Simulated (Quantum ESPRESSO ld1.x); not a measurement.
The curium ion Cm+, 95 electrons, occupied as [Rn] 5f(up 5.5, down 1.5) 7s2 (fractional occupations, a model configuration). All-electron calculation, scalar-relativistic Kohn-Sham, LDA (Slater exchange, VWN5 correlation), spin-polarised, spherical densities, point nucleus. Program: ld1.x of Quantum ESPRESSO 7.5.

Normalised radial functions P(r) = r R(r), r in bohr:

```
   r/bohr * 5f down, o 7s up, + 7s down (the largest magnitude, 0.945, reaches the edge; | marks zero, & curves that meet)
 0.002548                             *&
 0.003481                             *&
 0.004794                             *&
  0.00655                             *&
  0.00902                             *&
  0.01232                             &
  0.01697                            &*
  0.02318                           o+*
  0.03193                           & *
  0.04362                           & |*
  0.06006                             & *
  0.08206                             | & *
    0.113                             |  &   *
   0.1544                             &           *
   0.2126                         &   |             *
   0.2904                           & |          *
      0.4                             *   &
   0.5508              *              |    &
   0.7525   *                       & |
    1.036  *                 &        |
    1.416        *                &   |
     1.95                *            |       +o
    2.664                      *      |                &
    3.668                          *  |                &
    5.011                            *|        o+
    6.901                             *  &
    9.428                             &+
```

5f down: eigenvalue -13.547 eV, 1 radial node at r = 0.400 bohr, <r> = 1.23 bohr, 90 % of the charge inside 1.99 bohr. 7s up: eigenvalue -10.897 eV, 6 radial nodes at r = 0.0142, 0.0590, 0.152, 0.331, 0.695, 1.59 bohr, <r> = 3.42 bohr, 90 % of the charge inside 4.92 bohr. 7s down: eigenvalue -10.627 eV, 6 radial nodes at r = 0.0142, 0.0590, 0.152, 0.331, 0.695, 1.60 bohr, <r> = 3.48 bohr, 90 % of the charge inside 4.99 bohr.

Cost: the calculation behind this took 1.1 s on one thread (processor not recorded).
